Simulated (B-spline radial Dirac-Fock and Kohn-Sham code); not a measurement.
## Magnetic form factor of the 3d shell of Ac⁶⁷⁺

System: actinium as Ac⁶⁷⁺, [Ar] 3d4.

Model: Dirac-Fock orbitals of the configuration average with a finite nucleus. Program: a radial finite-basis atomic code. ⟨j_K⟩ is the integral of the 3d radial density with the spherical Bessel function j_K(4πsr), s = sin θ/λ.

```
s (Å⁻¹)    ⟨j0⟩    ⟨j2⟩    ⟨j4⟩
      0  1.0000  0.0000  0.0000
   0.06  0.9994  0.0002  0.0000
   0.07  0.9992  0.0003  0.0000
   0.09  0.9988  0.0005  0.0000
   0.11  0.9981  0.0007  0.0000
   0.14  0.9970  0.0012  0.0000
   0.17  0.9956  0.0018  0.0000
   0.22  0.9926  0.0030  0.0000
   0.27  0.9889  0.0044  0.0000
   0.34  0.9824  0.0070  0.0000
   0.43  0.9720  0.0111  0.0001
   0.54  0.9562  0.0173  0.0001
   0.67  0.9334  0.0263  0.0003
   0.85  0.8950  0.0410  0.0007
   1.06  0.8415  0.0611  0.0017
   1.33  0.7620  0.0897  0.0039
```

Radial moments of the shell: ⟨r²⟩ = 0.02084, ⟨r⁴⟩ = 0.0007255, ⟨r⁶⟩ = 3.800e-05 in powers of bohr.

Values without a named source are computed, but for edge energies of neutral atoms, which are taken from tables.
